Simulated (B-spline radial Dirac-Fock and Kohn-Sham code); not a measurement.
# Characteristic X-ray lines: Sg⁷⁷⁺

System: seaborgium as Sg⁷⁷⁺, [Ar] 3d10 4s1 (predicted ground configuration).

Method: multi-electron Dirac-Fock with separately optimised hole states, Breit and Lamb-shift corrections added in first order. Computed with an atomic code on a B-spline grid. A line energy is the difference of two single-hole energies; the list is a selection of electric-dipole transitions between resolved j subshells. Correlation energy is missing from these numbers.

```
line  energy (eV)  wavelength (Å)
 Kβ1     158929.9        0.078012
 Kβ3     156935.8        0.079003
 Kα1     140986.6        0.087940
 Kα2     133068.2        0.093173
 Lγ5      30462.7         0.40700
 Lβ3      26858.1         0.46163
 Lβ1      26497.1         0.46792
 Lβ4      24864.0         0.49865
 Lβ6      22544.2         0.54996
 Lα1      18946.4         0.65439
 Lα2      18578.6         0.66735
```
